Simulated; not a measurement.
Reaction (redistribution): `[CH3][Al]([F])[SiH2]F` + `CC(C)O[SiH2]Cl` → `CC(C)[O][Al]([CH3])[F]` + `F[SiH2][SiH2]Cl`

Isolated molecules relaxed with PBE0-D4/def2-TZVP; ΔE leaves out vibrations. CCSD(T)/CBS adds triple-zeta CCSD(T) − MP2 to the extrapolated MP2 energy (def2 sets, frozen cores). This one scheme is used for every species. One conformer a species, not always the lowest.

| species | CCSD(T)/def2-TZVPP energy (Eh) |
| --- | --- |
| `[CH3][Al]([F])[SiH2]F` | -771.71928 |
| `CC(C)O[SiH2]Cl` | -943.52709 |
| `CC(C)[O][Al]([CH3])[F]` | -575.17663 |
| `F[SiH2][SiH2]Cl` | -1140.08115 |

Work out ΔE.

ΔE = (-575.17663) + (-1140.08115) − (-771.71928) − (-943.52709) = -0.01141 Eh = -0.31 eV. CCSD(T)/CBS gives -0.31 eV.

Largest T1 diagnostic among the species: 0.012.

Wall times of runs on species here: PBE0-D4/def2-TZVP relaxation (4 runs), 18 s to 2.9 min each. They ran on 2 to 4 threads of AMD EPYC 7R13 or Intel Xeon Platinum 8488C (where recorded), plus one NVIDIA H100 GPU for 2 of the runs. Some shared hosts and GPUs; development build.
